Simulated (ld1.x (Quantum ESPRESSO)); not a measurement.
Ranking TM potentials for thorium (Th)

All share these settings but for the change named:

| Quantity | Value |
| --- | --- |
| Element | thorium (Th) |
| Generator | ld1.x (Quantum ESPRESSO) 7.5 |
| Type | norm-conserving Troullier–Martins (Kleinman–Bylander form) |
| Functional | PBE |
| Relativity | scalar-relativistic |
| Frozen core | [Xe] 4f14 5d10 6s2 |
| Valence charge | 10 |
| Reference configuration | 5f0 6p6 6d2 7s2 7p0 |
| Partial waves | 6p (bound): rc 2.15 bohr; 6d (bound): rc 3.90 bohr; 5f (bound, empty): rc 2.00 bohr; 7s (bound): rc 3.70 bohr |
| Local potential | the s channel |
| Core correction | a·sin(br)/r model core inside 1.70 bohr |

Cutoff: the first of the cutoffs (Ry, on a coarse ladder) from which the occupation-weighted sum of valence levels, in a spherical-Bessel basis at the reference potential, stays within 10 and 1 mRy of its value at 400 Ry; the density cutoff is not measured.

The base gives 35 Ry.

Of 10 variants that were run, those that failed, showed a ghost or another fault, or gave nearly equal values are left out.

A variant can come out equal or close to the base.

(1) Rank these variants from softest to hardest (loose cutoff).
A. wave 6p (bound): rc 2.15 bohr becomes 6p (bound): rc 3.08 bohr
B. wave 6d (bound): rc 3.90 bohr becomes 6d (bound): rc 2.96 bohr
C. wave 6p (bound): rc 2.15 bohr becomes 6p (bound): rc 3.00 bohr

Answers

(1) A (10 Ry), C (12 Ry), B (35 Ry).

Run times: 4 timed runs behind this took 1.8 to 1.9 s of wall time each, on one thread (processor not recorded).
